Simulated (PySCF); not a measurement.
ammonium with 1 NH3 (H7N2), SMILES N.[NH4+] (of its parts, which are bonded in the computed structure), charge +1, multiplicity 1.

Geometry: PBE0-D3(BJ)/def2-TZVP. The geometry has at least one imaginary mode, so it is a saddle point at that level.

Computed with PBE/def2-TZVPD in PySCF.

Isolated molecule, no solvent.

Computed frontier levels, gap, dipole moment and polarisability:
| Item | Value |
|---|---|
| highest occupied level | -13.00 eV |
| lowest empty level | -5.47 eV |
| orbital gap | 7.54 eV |
| dipole moment about the centre of nuclear charge | 0.000 e·Å |
| mean static polarisability | 24.1 bohr³ (3.57 Å³) |
| polarisability, principal values | 20.3, 20.3, 31.7 bohr³ |
